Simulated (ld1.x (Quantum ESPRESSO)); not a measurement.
nobelium: excitation energies, all-electron against PAW

* Element: No (Z = 102)
* Generator: ld1.x (Quantum ESPRESSO) 7.5
* Type: PAW
* Functional: PBE
* Relativity: fully relativistic
* Frozen core: [Xe] 4f14 5d10
* Valence charge: 24
* Reference configuration: 5f14 6s2 6p6 6d0 7s1.5 7p0 (charge +0.5)
* Partial waves: 6s (bound): rcut 1.55, rcutus 1.60 bohr; 7s (bound): rcut 1.55, rcutus 1.60 bohr; 6p (bound): rcut 2.05, rcutus 2.40 bohr; 7p (bound, empty): rcut 2.05, rcutus 2.40 bohr; 6d (bound, empty): rcut 2.35, rcutus 3.05 bohr; 6d channel at 4 Ry: rcut 2.35, rcutus 3.05 bohr; 5f (bound): rcut 0.85, rcutus 1.05 bohr; 5f channel at 1.7 Ry: rcut 0.85, rcutus 1.05 bohr
* Local potential: all-electron potential smoothed inside 2.30 bohr (lloc = -2)
* Core correction: a·sin(br)/r model core, default radius (core density twice the valence density)
* Augmentation charge: PSQ, radius 0.65 bohr

Open shells are filled in proportion to 2j + 1 (rel_dist='average').

Energies are relative to the spin-unpolarised reference configuration 5f14 6s2 6p6 6d0 7s1.5 7p0; without spin polarisation the order of configurations can differ from experiment. Not all tests gave a result: test run stopped at test 7 of 7 (negative rho).

Task: Give the all-electron excitation energy and the error of the potential for: 5f14 6s2 6p6 6d0 7s2 7p0; 5f14 6s2 6p6 6d0 7s1 7p0; 5f14 6s2 6p6 6d0 7s0 7p0; 5f14 6s2 6p6 6d0.5 7s1.5 7p0; 5f14 6s2 6p5 6d0 7s2 7p0; 5f14 6s1 6p6 6d0 7s2 7p0.

Result:

| valence configuration | charge | ΔE all-electron (eV) | error AE − PS (meV) |
| --- | --- | --- | --- |
| 5f14 6s2 6p6 6d0 7s2 7p0 | 0 | -2.748 | 0.0 |
| 5f14 6s2 6p6 6d0 7s1 7p0 | +1 | 4.165 | -0.1 |
| 5f14 6s2 6p6 6d0 7s0 7p0 | +2 | 17.125 | -0.2 |
| 5f14 6s2 6p6 6d0.5 7s1.5 7p0 | 0 | -0.826 | 0.0 |
| 5f14 6s2 6p5 6d0 7s2 7p0 | +1 | 30.168 | 0.0 |
| 5f14 6s1 6p6 6d0 7s2 7p0 | +1 | 66.912 | -0.1 |

Levels in the configuration 5f14 6s2 6p6 6d0 7s0 7p0:

```json
{"level": "5f j=5/2", "all-electron (eV)": "-21.996", "pseudo (eV)": "-21.992"}
{"level": "5f j=7/2", "all-electron (eV)": "-19.656", "pseudo (eV)": "-19.652"}
{"level": "6s j=1/2", "all-electron (eV)": "-78.765", "pseudo (eV)": "-78.765"}
{"level": "6p j=1/2", "all-electron (eV)": "-53.770", "pseudo (eV)": "-53.771"}
{"level": "6p j=3/2", "all-electron (eV)": "-37.135", "pseudo (eV)": "-37.137"}
```

The ghost test of this file was not conclusive.

Time and hardware: the calculation behind this took 5.3 s (wall time) on one thread (processor not recorded).
